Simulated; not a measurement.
Reactions of `CB[SiH](C)F`.

Gas-phase electronic energies from the program, PBE0-D4/def2-TZVP geometries. CCSD(T)/CBS adds triple-zeta CCSD(T) − MP2 to the extrapolated MP2 energy (def2 sets, frozen cores). This one scheme is used for every species. DFT in def2-TZVPP. B3LYP here is the variant with VWN-RPA as its local correlation; programs differ in this. def2 core potentials past Kr. For Ge, I outer-core shells are correlated without core-valence functions, which leaves a few kJ/mol of doubt a bond. Scalar relativity is left out up to krypton. One conformer a species, not always the lowest.

```csv
reaction,B3LYP-D4 (kJ/mol),B2PLYP (kJ/mol),CCSD/CBS(def2) (kJ/mol)
`CB[SiH](C)F` + `C=C=C` → `C=C=C[SiH](C)F` + `BC`,-47,-49,-48
`CB[SiH](C)F` + `O=CO` → `CBOC=O` + `C[SiH2]F`,-139,-145,-141
`CB[SiH](C)F` + `CCS` → `CBSCC` + `C[SiH2]F`,-128,-132,-127
`CB[SiH](C)F` + `BO` → `BO[SiH](C)F` + `BC`,-132,-138,-137
`CB[SiH](C)F` + `C[SiH2]N` → `CBN[SiH2]C` + `C[SiH2]F`,-167,-168,-165
`CB[SiH](C)F` + `NC[SiH3]` → `CBNC[SiH3]` + `C[SiH2]F`,-179,-183,-176
`CB[SiH](C)F` + `[SH][GeH3]` → `CB[S][GeH3]` + `C[SiH2]F`,-121,-126,-122
`CB[SiH](C)F` + H₂S → `C[SiH](F)S` + `BC`,-90,-95,-92
`CB[SiH](C)F` + `N=C=O` → `C[SiH](F)N=C=O` + `BC`,-133,-139,-137
`CB[SiH](C)F` + `C=C(S)I` → `C=C(I)BC` + `C[SiH](F)S`,-173,-177,-179
```

Task: Give the CCSD(T)/CBS values in the same order. (Estimate.)

Result: Computed: -48, -140, -130, -134, -166, -178, -125, -93, -134, -178 kJ/mol.

Largest T1 diagnostic: 0.018, for `N=C=O`.

Wall times of runs on species here (3 to 15 atoms): PBE0-D4/def2-TZVPP single point (23 runs), 0.25 to 4.2 s each; PBE0-D4/def2-TZVP vibrational analysis (16 runs), 2.9 s to 3.6 min each. They ran on 2 to 4 threads of various AMD EPYC, Arm Neoverse and Intel Xeon processors (where recorded). Some hosts were shared with other jobs. The program was a development build.
